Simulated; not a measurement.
Pulling on the B1–Cl2 bond in BCl (multiplicity 1 held). Energies count from the point at 1.722 Å.


R- and RO- levels are restricted; in cc, def2 and unpolarised 6-31G sets they are followed outwards from rest. U- levels take the lowest unrestricted solution at each point, which mixes spins at long bonds. Active spaces are followed from rest. Full CI gives the lowest state of the spin. Levels need not reach the same state.

Frozen-core correlation.

Codes used: the program.

```
level                                 energy at R = 6.886 Å (kJ/mol)
------------------------------------  ------------------------------
U-HF/6-31G                                                     283.8
R-MP2/6-31G                                                    490.6
U-MP2/6-31G                                                    362.0
R-SCS-MP2/6-31G                                           (withheld)
R-CCSD/6-31G                                                   391.5
U-CCSD/6-31G                                                   368.1
U-CCSD(T)/6-31G                                                376.4
FIC-NEVPT4(SD) on CASSCF(10,8)/6-31G                           379.4
FCI/6-31G                                                      377.9
```

At this length R-CCSD ends too high (391.5 kJ/mol against 377.9 from full CI), which is a failure of coupled cluster on a closed-shell reference and not the bond's true energy.

Question: Some entries are withheld; supply them.

Answer: 
- R-SCS-MP2/6-31G, energy at R = 6.886 Å (kJ/mol): 461.9

Doubts at one or more of the structures used: a spin-contaminated determinant (U-HF/6-31G, U-MP2/6-31G, U-CCSD/6-31G, U-CCSD(T)/6-31G); a restricted determinant that unrestricted orbitals would lower (R-MP2/6-31G, R-SCS-MP2/6-31G, R-CCSD/6-31G); other coupled-cluster roots lie near (R-CCSD/6-31G); T1 above 0.05 (R-CCSD/6-31G, U-CCSD/6-31G, U-CCSD(T)/6-31G).
